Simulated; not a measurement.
Reactions of `OBB[SiH3]`.

Computed with an electronic-structure code on PBE0-D4/def2-TZVP structures; ΔE is electronic, products minus reactants. CBS: MP2 limit from def2 TZ/QZ plus the TZ coupled-cluster correction, frozen cores. This one scheme is used for every species. For Mg outer-core shells are correlated without core-valence functions, which leaves a few kJ/mol of doubt a bond. One conformer a species, not always the lowest.

(1) Order these by ΔE at CCSD(T)/CBS, lowest first. (Estimate.)
A. `OBB[SiH3]` + `B[SiH2]C` → `B[SiH2][SiH3]` + `CBBO`
B. `OBB[SiH3]` + `F[SiH3]` → `F[SiH2]B[SiH3]` + `BO`
C. `OBB[SiH3]` + `N=C([SiH3])S` → `N=C([SiH3])S[SiH3]` + `BBO`
D. `OBB[SiH3]` + `[OH][Al]([Cl])[Cl]` → `[SiH3][O][Al]([Cl])[Cl]` + `BBO`
E. `OBB[SiH3]` + `C[O][Mg][F]` → `[F][Mg][O][SiH3]` + `CBBO`

Largest T1 diagnostic: 0.014, for `OBB[SiH3]`.

Results:

(1) E (-55.4 kcal/mol), D (-27.5 kcal/mol), C (-13.6 kcal/mol), A (-5.6 kcal/mol), B (+0.2 kcal/mol).

Wall-clock times of runs on species here: PBE0-D4/def2-TZVP vibrational analysis (13 runs), 7.5 s to 2.7 min each. They ran on 2 to 4 threads of various AMD EPYC and Arm Neoverse processors (where recorded), plus one NVIDIA H100 GPU for one of the runs. Some shared hosts and GPUs; development build.
